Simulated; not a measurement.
A search over several starts for the lowest SCF solution of C2HAlCl2⁺, that is AlCl2(CCH) with one electron fewer at the given spin, in a small basis.

```yaml
crystal:
  periodic: [false, false, false]
  atoms:
    - {symbol: Al, position_ang: [0.582997, 1.018136, 0.009066]}
    - {symbol: Cl, position_ang: [2.667200, 1.053767, 0.053356]}
    - {symbol: Cl, position_ang: [-0.440943, 2.834135, -0.020267]}
    - {symbol: C, position_ang: [-0.353955, -0.618122, -0.004470]}
    - {symbol: C, position_ang: [-0.960232, -1.676716, -0.014217]}
    - {symbol: H, position_ang: [-1.495058, -2.611200, -0.023468]}
basis:
  gaussian: {orbitals: def2-SVP}
total_charge: 1
magnetization: {spin_polarized: true, initial_magnetization: 1}
hamiltonian: {xc: pbe0, dispersion: d4}
output: {orbitals: {seedname: orbitals}}
```

```sh
$ dft run in.yaml --threads 4 --pin off --events-out ev --progress --plain --max-ram 3916MiB
```

Shortened log:

```
Functional definition: PBE0
  name "PBE0"
  cite "Adamo & Barone, J. Chem. Phys. 110, 6158 (1999) doi:10.1063/1.478522"
  cite "Perdew, Burke & Ernzerhof, Phys. Rev. Lett. 77, 3865 (1996) doi:10.1103/PhysRevLett.77.3865"
  parent pbe
  parameter a = 0.25
  parameter kappa = 0.804
  parameter beta = 0.06672455060314922
  exchange = (1 - a)*pbe_x(kappa = kappa, mu = beta*pi^2/3) + a*exact_x
  correlation = pbe_c(beta = beta)
817 factors; integrals over basis functions are off by at most 1.3e-3 eV
mean field evaluation 1: about -33691.3687 eV, gradient 3.3e1 eV
mean field evaluation 2: about -33672.9684 eV, gradient 6.0e1 eV
mean field evaluation 4: about -33696.2945 eV, gradient 1.7e1 eV
mean field evaluation 8: about -33698.4973 eV, gradient 2.4e-1 eV
mean field evaluation 16: about -33698.6543 eV, gradient 6.8e-3 eV
mean field evaluation 32: about -33696.5835 eV, gradient 1.2e1 eV
mean field -33698.65429868 eV, -1238.4027037081 hartree, gradient 3.5e-6 eV, S^2 0.755606; 7 other end points of the search recorded, 0 dependent functions left out
reference -33698.65432486 eV, -1238.4027046702 hartree; 30, 29 occupied and 57, 58 virtual orbitals, 817 factors
Total energy: -33698.78601983 eV, -1238.4075443712 hartree
```

It took 4 s on 4 threads of Arm Neoverse V2 on a shared host.
